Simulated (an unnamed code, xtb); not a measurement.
One start relaxed at several levels (xtb for GFN2-xTB, else the unnamed code in def2-TZVP; correlated levels with the program's default frozen cores; the unnamed code runs restricted): CH6OSi (intended: SMILES CO[SiH3]), force-field geometry of the drawing.

```xyz
9

C     -0.0838     1.0808    -0.7035
O     -0.7242    -0.1692    -0.6485
Si    -0.0058    -1.0993     0.6219
H      0.9979     0.9746    -0.9463
H     -0.5457     1.6753    -1.5182
H     -0.2244     1.6531     0.2415
H      1.4267    -1.2965     0.3507
H     -0.6644    -2.4119     0.6938
H     -0.1763    -0.4068     1.9087
```
Charge 0, spin multiplicity 1.

MP2 started from a stationary point reached with PBE0/def2-TZVP. Bonds are judged by distance (1.2 times the sum of covalent radii, 1.32 for bridging hydrogen, 1.5 where pieces are held stiffly; atoms across a flat four-ring of two O, N, S or halogen bridges, and doubly bridged s-block atoms, are not joined).

| level | first stationary point | lowering from it (kcal/mol) | final structure | point group | C–O bonds (Å) | O–Si bonds (Å) | C–H bonds (Å) | lowest mode (cm⁻¹) | rough cost (core-s, shared machine) |
|---|---|---|---|---|---|---|---|---|---|
| GFN2-xTB | minimum | 0.0 | same bonds | Cs | 1.393 | 1.621 | 1.091 to 1.093 | 104 | - |
| PBE | minimum | 0.0 | same bonds | Cs | 1.425 | 1.661 | 1.099 to 1.104 | 100 | 100 |
| PBE0 | minimum | 0.0 | same bonds | Cs | 1.408 | 1.642 | 1.091 to 1.096 | 97 | 100 |
| MP2 | minimum | 0.0 | same bonds | Cs | 1.421 | 1.650 | 1.089 to 1.094 | 105 | 200 (from a pre-relaxed start) |
